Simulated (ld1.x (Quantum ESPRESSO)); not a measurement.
**Building the TM potential for cobalt (Co) (LDA (PZ), scalar-relativistic).**

The input file (ld1.x (Quantum ESPRESSO) 7.5):

```
&input
   title='Co', zed=27., rel=1, dft='PZ', iswitch=3,
   config='[Ar] 3d7 4s1 4p1',
   nld=3, rlderiv=1.60, eminld=-10.0, emaxld=5.0, deld=0.04
 /
 &inputp
   pseudotype=2, tm=.true., lloc=0,
   nlcc=.true., rcore=0.15,
   file_pseudopw='Co.UPF', file_wfcaegen='ae.wfc', file_wfcncgen='nc.wfc', file_beta='beta', file_chi='chi'
 /
3
3P  2  1   6.00   0.00  0.30  0.30  0.0
3D  3  2   7.00   0.00  1.45  1.45  0.0
3S  1  0   2.00   0.00  1.05  1.05  0.0
 &test
   configts(1)='3s2 3p6 3d7 4s1 4p1'
 /
```

Command:

```bash
ld1.x < Co.in > Co.out
```

Resulting log (shortened: banner, matrices, multipoles, cross overlaps and the repeated all-electron block are left out):

```
[... start of the log left out ...]
     Warning: convergence not achieved
     Computing logarithmic derivative in   1.60469
     Computing the partial wave expansion
       no projector for channel:   0
     R is outside the sphere for l=    1 j= 0.00
     R is outside the sphere for l=    2 j= 0.00

     ---------------------- Testing the pseudopotential ----------------------

     Co
     scalar relativistic calculation

     atomic number is 27.00   valence charge is 17.00
     dft =PZ   lsd =0 sic =0 latt =0  beta=0.20 tr2=1.0E-14
     mesh =1193 r(mesh) =  99.89935 xmin = -7.00 dx = 0.01250

     n l     nl             e AE (Ry)        e PS (Ry)    De AE-PS (Ry)
     1 0     3S   1( 2.00)       -7.62261       -1.47051       -6.15210  !
     2 1     3P   1( 6.00)       -4.95061       -0.00000       -4.95061  !
     3 2     3D   1( 7.00)       -0.75319       -0.00000       -0.75319  !
     2 0     4S   1( 1.00)       -0.50259       -0.00000       -0.50259  !
     3 1     4P   1( 1.00)       -0.16612       -0.16612        0.00000

     eps = 6.9E+00  iter =201

     Etot =   -2781.221798 Ry,   -1390.610899 Ha,  -37840.450296 eV
     Etotps =  -176.454718 Ry,     -88.227359 Ha,   -2400.788746 eV

     Ekin =    1389.691591 Ry,     694.845795 Ha,   18907.717322 eV
     Encl =    -264.727194 Ry,    -132.363597 Ha,   -3601.796965 eV
     Ehrt =     131.028292 Ry,      65.514146 Ha,    1782.730735 eV
     Ecxc =     -69.409835 Ry,     -34.704918 Ha,    -944.368920 eV
     (Ecc =     -47.505818 Ry,     -23.752909 Ha,    -646.349585 eV)
     Epseu=   -1363.037572 Ry,    -681.518786 Ha,  -18545.070919 eV

     ---------------------- End of pseudopotential test ----------------------
```

The run took about 8.4 s on one core of a shared server CPU.
